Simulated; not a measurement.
Reactions of C3H5F2Ga (`C=C[CH2][Ga]([F])[F]`).

Isolated molecules relaxed with PBE0-D4/def2-TZVP; ΔE leaves out vibrations. CCSD(T)/CBS is the MP2 limit (def2-TZVPP, def2-QZVPP) plus CCSD(T) − MP2 in def2-TZVPP, frozen cores. This one scheme is used for every species, atoms too. For atomizations the MP2-based limit and the directly extrapolated one differ by several kJ/mol either way, and by 10 to 25 for some Ge, Se and Sn compounds, so smaller differences from it don't rank the levels. DFT in def2-TZVPP. Open shells (•) are unrestricted, without spin–orbit coupling. Spin–orbit coupling would lower the free atoms: a little for C, F; clearly for Ga. Bonds to Ga, Se are less sure, by a few kJ/mol each and by 10 to 20 or more in all where they break to atoms, as the def2 sets lack core-valence functions. Scalar relativity is left out up to krypton. Each species was taken in one conformer, which may not be the lowest.

```csv
reaction,B2PLYP (eV),CCSD(T)/CBS(def2) (eV)
`C=C[CH2][Ga]([F])[F]` + `CC(C)(C)C` → `CC(C)(C)[CH2][Ga]([F])[F]` + `C=CC`,-0.05,-0.08
`C=C[CH2][Ga]([F])[F]` → 3 C• + 2 F• + Ga• + 5 H•,44.78,45.30
`C=C[CH2][Ga]([F])[F]` + CH₃SH → `C[S][Ga]([F])[F]` + `C=CC`,-0.89,-0.84
`C=C[CH2][Ga]([F])[F]` + H₂Se → `[F][Ga]([F])[CH2][SeH]` + `C=C`,0.15,0.16
`C=C[CH2][Ga]([F])[F]` + `C=CN[SiH3]` → `C=CCN([SiH3])C=C` + `[F][GaH][F]`,0.65,0.64
`C=C[CH2][Ga]([F])[F]` + `CCS` → `C=CCSCC` + `[F][GaH][F]`,0.35,0.36
`C=C[CH2][Ga]([F])[F]` + `[NH2][GaH2]` → `[F][Ga]([F])[NH][GaH2]` + `C=CC`,-0.53,-0.49
`C=C[CH2][Ga]([F])[F]` → `C=[CH][Ga]([F])[F]` + `[CH2]` (triplet),4.43,4.56
`C=C[CH2][Ga]([F])[F]` + `O[SiH3]` → `[F][Ga]([F])[O][SiH3]` + `C=CC`,-0.66,-0.56
`C=C[CH2][Ga]([F])[F]` + `CC[SeH]` → `C=C[Se]CC` + `[CH3][Ga]([F])[F]`,-0.14,-0.12
```

Largest T1 diagnostic: 0.015, for `[F][GaH][F]`.

Wall times of runs on species here (3 to 19 atoms): PBE0-D4/def2-TZVPP single point (23 runs), 0.35 to 15 s each on 2 to 4 threads, plus one NVIDIA H100 GPU for 5 of the runs; PBE0-D4/def2-TZVP vibrational analysis (19 runs), 1.9 s to 3.4 min each on 2 to 4 threads, plus one NVIDIA H100 GPU for 2 of the runs. They ran on various AMD EPYC, Arm Neoverse and Intel Xeon processors (where recorded). Some hosts and some GPUs were shared, so the times are rough. The program was a development build.
